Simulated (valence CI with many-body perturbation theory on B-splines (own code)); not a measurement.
## Fr46+: what the settings do

Calculated by configuration interaction combined with many-body perturbation theory (CI+MBPT): five valence electrons over a frozen Dirac-Fock core [Kr], radial functions for each j: 6 s, 6 p, 5 d, 5 f, 1 g, with the one-electron correlation potential Σ1 (screened to all orders), the two-electron term Σ2, the three-electron term Σ3, Breit, model QED; selected single and double excitations, second order for the rest (own B-spline code, finite nucleus).

The last digits are not significant, and no measured levels were compared; by estimate large intervals hold to a few tenths of a per cent, small ones and those within an open d or f shell to about a per cent. Only levels of the ground parity were solved; by the run's estimate the other parity begins above the list, which can be wrong where configurations are misplaced.

The reference run has the lowest level (4d3/2^4 4d5/2) J=5/2 and an ionisation energy of 2451.16 eV. Its largest variational space holds 10000 state functions.

Levels are named by their leading jj configuration (3d3/2^4 stands for four electrons in 3d with j = 3/2), which in mixed levels can hold well under half, so a name can repeat and another be missing. Letters in brackets count levels of one name in rising energy.

Changed runs:
A. scale of Σ1 1 → 0; scale of Σ2 1 → 0; three-electron term on → off; orbitals per symmetry with explicit Σ2 and valence Breit (the others get mean screening factors) 5 → 4
B. shift of the energy in Σ1 (hartree) 0 → -21.675; averaging of valence orbitals over low configurations on → off
C. Davidson tolerance 2e-05 → 0.001; scale of Σ2 1 → 1.2
D. correlating orbitals by l 3 3 3 3 1 → 2 2 1 1 0; natural orbitals for correlation on → off (bad on purpose)

Excitation energies of the reference run in cm⁻¹, and shifts in cm⁻¹:

```
                      Level  Reference      A        B      C      D
(4d3/2^3 4d5/2^2) J=5/2 [a]     290219  -4254  +362935   +370   -791
(4d3/2^3 4d5/2^2) J=7/2 [a]     336168   -606  +360576   -111    +54
(4d3/2^3 4d5/2^2) J=3/2 [a]     342473  -1826  +360847   +226   +173
   (4d3/2^3 4d5/2^2) J=11/2     345969  +1300  +360933   -438    -75
    (4d3/2^3 4d5/2^2) J=9/2     364376  +1482  +362022   -413   +478
(4d3/2^3 4d5/2^2) J=5/2 [b]     378295   +742  +363042   -257   +883
    (4d3/2^3 4d5/2^2) J=1/2     392750   +210  +367602    -69  +1068
(4d3/2^3 4d5/2^2) J=7/2 [b]     394641  +2989  +361253   -533   +988
(4d3/2^3 4d5/2^2) J=3/2 [b]     463494   +343  +366893   +187  +1998
(4d3/2^2 4d5/2^3) J=5/2 [a]     621856  -6267  +721298   +681   -773
(4d3/2^2 4d5/2^3) J=7/2 [a]     657210  -3009            +166   -178
   (4d3/2^2 4d5/2^3) J=11/2     663224  -1250            -179   -393
     Ionisation energy (eV)    2451.16  -6.45   -36.03  +0.74  -0.24
```

A blank means that the level has no clear partner in that run.

Timing: 5 timed runs behind this needed 56 to 91 s of wall time each (median 85 s), on one thread of Arm Neoverse N1. The hosts were shared with other jobs.
